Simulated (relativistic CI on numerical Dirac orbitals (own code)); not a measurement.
Radial Dirac CI calculation of Os XXIII: levels, rates and radial parameters.

Command:

```sh
python run_levels.py task.json out
```

Input:

```
atom Os  Z=76  charge=22  electrons=54
nucleus A=192  rms_radius_fm=5.4126
hamiltonian dirac-coulomb  breit=on  qed=on  c_scale=1
orbitals kli  potential=per-configuration
slater_scale 1
correlation none
mixing on
configurations
  [Kr] 4d10 4f8
  [Kr] 4d10 4f7 5s
  [Kr] 4d10 4f6 5s2
  [Kr] 4d10 4f7 5p
  [Kr] 4d10 4f6 5s 5p
  [Kr] 4d9 4f9
  [Kr] 4d10 4f6 5p2
  [Kr] 4d10 4f6 5s 5d
  [Kr] 4d10 4f7 5d
  [Kr] 4d9 4f7 5s2
  [Ar] 3d10 4s2 4p5 4d10 4f9
  [Kr] 4d10 4f7 6s
  [Ar] 3d10 4s 4p6 4d10 4f9
  [Kr] 4d10 4f7 7s
  [Ar] 3d10 4p6 4d10 4f10
end
```

Hardware: one thread of Neoverse-V1, on a shared host. Rates were computed among at most 60 levels.

(1) How large is the problem, and how long does it take?

Results:

(1) 27290 determinants at the lowest M give 27290 levels; 127 SCF iterations in all; about 120 s of CPU and 2 GiB at the peak.
